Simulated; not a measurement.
Reactions of `[SiH3][SiH]1BO1`.

Calculated with an electronic-structure code (gas phase, PBE0-D4/def2-TZVP geometries, no zero-point term in ΔE). CCSD(T)/CBS is the MP2 limit (def2-TZVPP, def2-QZVPP) plus CCSD(T) − MP2 in def2-TZVPP, frozen cores. Double bonds are as drawn, so ΔE can hold a change between cis and trans. DFT in def2-TZVPP. def2 core potentials past Kr. For As, Ga, I outer-core shells are correlated without core-valence functions, which leaves a few kJ/mol of doubt a bond. Scalar relativity is left out up to krypton. One conformer a species, not always the lowest.

```csv
reaction,PBE0-D4 (kJ/mol)
`[SiH3][SiH]1BO1` + `N=C(O)F` → `O/C(F)=N/[SiH3]` + `B1O[SiH2]1`,-31
`[SiH3][SiH]1BO1` + `C[AsH]C` → `C[As](C)[SiH3]` + `B1O[SiH2]1`,-17
`[SiH3][SiH]1BO1` + `B[SiH2]C` → `B[SiH2]C[SiH3]` + `B1O[SiH2]1`,12
`[SiH3][SiH]1BO1` + `N=[C](O)[GaH2]` → `O/[C]([GaH2])=N/[SiH3]` + `B1O[SiH2]1`,-48
`[SiH3][SiH]1BO1` + `BC#CN` → `NC#C[SiH3]` + `B[SiH]1BO1`,65
`[SiH3][SiH]1BO1` + HI → `[SiH3]I` + `B1O[SiH2]1`,-70
`[SiH3][SiH]1BO1` + `B[Si](C)(N)O` → `C[Si](N)(O)[SiH3]` + `B[SiH]1BO1`,-19
`[SiH3][SiH]1BO1` + `C[SiH](O)O` → `C[SiH](O)O[SiH3]` + `B1O[SiH2]1`,-81
```

Question: Give the CCSD(T)/CBS values in the same order. (Best estimate.)

Answer: the program gave: -44, -23, 2, -58, 48, -80, -13, -99 kJ/mol.

Largest T1 diagnostic: 0.021, for `B[SiH]1BO1`.

Wall-clock times of runs on species here (2 to 13 atoms): CCSD(T)/def2-QZVPP single point, 2.6 s on 2 threads; PBE0-D4/def2-TZVP vibrational analysis (15 runs), 3.6 s to 3.1 min each on 2 to 4 threads. They ran on various AMD EPYC and Arm Neoverse processors (where recorded). Some hosts were shared, so the times are rough. The program was a development build.
